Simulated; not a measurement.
The numbers below are computed, except where a source is named.
Excited configurations of Md75+: one electron is placed in a higher orbital outside [Ar] 3d7. The ground configuration is [Ar] 3d8. Level of theory: scalar-relativistic Kohn-Sham, PBE, spin-polarised, spherical densities, finite nucleus; open shells are filled with parallel spins first (spin-orbit coupling, left out, can overturn this in heavy ions); Fermi nuclear charge, rms radius 5.89 fm (estimated from 0.836 A^(1/3) + 0.57 fm) (a radial shooting solver on a logarithmic mesh with Libxc functionals). Excitation = E - E(ground); binding = E(ion) - E, where the ion is the core of charge +76; n* = 76/sqrt(2 binding) in atomic units. These energies are relativistic, and a one-electron ion of charge +76 with no core already has n* below n in this formula (scalar-relativistic equation, point nucleus: 4d 3.967, 5p 4.920, 7p 6.913, 7d 6.954, 7f 6.972).

outer orbital  excitation (eV)  binding (eV)     n*  eigenvalue (eV)  <r> (bohr)
4d                      4551.5        5393.0  3.817          -5351.1      0.2489
5p                      6340.1        3604.4  4.669          -3584.2      0.4185
7p                      8173.0        1771.5  6.660          -1762.0      0.8637
7d                      8246.1        1698.4  6.802          -1688.8      0.8750
7f                      8292.6        1652.0  6.897          -1642.0      0.8603

The Delta-SCF ionisation energy is 9944.5 eV (NIST Atomic Spectra Database: 9810 eV, theoretical). Self-interaction in the functional shifts the binding energies and quantum defects, so they are the method's values and not measured ones. Open shells are spherical and high-spin; term and fine-structure splittings are not resolved. Spin-orbit splitting is averaged out at the scalar-relativistic level.

Run times: 7 timed runs behind this needed 0.2 to 0.22 s of wall time each (median 0.22 s), on one thread (processor not recorded).
